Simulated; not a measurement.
Reaction (isomerisation): `C[C@@]12CCC[C@@H]1C2` → `CCC1C=CCC1`

Program: an electronic-structure code. Geometries: PBE0-D4/def2-TZVP. ΔE: electronic, gas phase. CCSD(T)/CBS is the MP2 limit (def2-TZVPP, def2-QZVPP) plus CCSD(T) − MP2 in def2-TZVPP, frozen cores. Functionals use def2-TZVPP. B3LYP here is the variant with VWN-RPA as its local correlation; programs differ in this. Each species was taken in one conformer, which may not be the lowest.

`C[C@@]12CCC[C@@H]1C2`:

Cartesian coordinates in Å:
```
C 1.301 1.472 0.921
C 0.477 0.523 0.104
C 0.900 -0.931 0.051
C -0.335 -1.698 -0.432
C -1.529 -0.883 0.078
C -1.028 0.542 0.107
C -0.271 1.028 -1.095
H 2.309 1.577 0.509
H 0.849 2.466 0.948
H 1.399 1.119 1.952
H 1.774 -1.100 -0.586
H 1.174 -1.248 1.064
H -0.348 -1.741 -1.524
H -0.352 -2.731 -0.080
H -2.420 -1.019 -0.543
H -1.794 -1.190 1.095
H -1.565 1.275 0.699
H -0.290 0.440 -2.006
H -0.251 2.099 -1.262
```

`CCC1C=CCC1`:

```xyz
19

C     1.450    1.661   -1.214
C     0.630    0.393   -1.378
C     0.396   -0.345   -0.066
C    -0.389   -1.620   -0.206
C    -1.307   -1.756    0.743
C    -1.294   -0.599    1.699
C    -0.440    0.443    0.961
H     2.428    1.441   -0.778
H     0.950    2.377   -0.557
H     1.617    2.155   -2.174
H    -0.343    0.631   -1.824
H     1.134   -0.280   -2.081
H     1.383   -0.585    0.360
H    -0.183   -2.349   -0.982
H    -1.964   -2.611    0.857
H    -0.839   -0.899    2.652
H    -2.295   -0.230    1.940
H    -1.100    1.127    0.416
H     0.168    1.048    1.634
```

CCSD(T)/CBS gives -3.9 kcal/mol.

Task: Another level gave -0.3 kcal/mol. Which?
A. revPBE/def2-TZVPP
B. PBE/def2-TZVPP
C. B3LYP/def2-TZVPP
D. ωB97X-V/def2-TZVPP

Result: D. ωB97X-V -0.3, PBE -2.2, B3LYP -6.2, revPBE -3.5 kcal/mol.

Largest T1 diagnostic among the species: 0.010.

From BLYP to BHLYP (50 % exact exchange), in def2-TZVPP and without D4, ΔE moves by +3.3 kcal/mol. The D4 term adds +0.7 kcal/mol with B3LYP and +0.4 kcal/mol with PBE0; it sums over pairs of atoms, weighted by their polarisabilities, and B3LYP, whose exchange is more repulsive, gets the larger term. In def2-TZVPP, CCSD(T) changes the Hartree–Fock value by +3.5 kcal/mol (the triples alone add −0.1 kcal/mol) and MP2 changes it by +6.5 kcal/mol.

CCSD(T)/CBS has its own doubt, a few kJ/mol and more with outer-core shells, so smaller differences from it don't rank the levels.

Wall-clock times of runs on species here (19 atoms): PBE0-D4/def2-TZVPP single point (2 runs), 5.5 to 7.5 s each; wB97X-V/def2-TZVPP single point (2 runs), 8 to 13 s each; MP2/def2-QZVPP single point (2 runs), 7.5 to 16 s each; CCSD(T)/def2-TZVPP single point (2 runs), 17 s each; PBE0-D4/def2-TZVP relaxation (2 runs), 14 to 27 s each. They ran on one NVIDIA H100 GPU, with 2 threads of AMD EPYC 7R13. The hosts and some GPUs were shared with other jobs. The program was a development build.
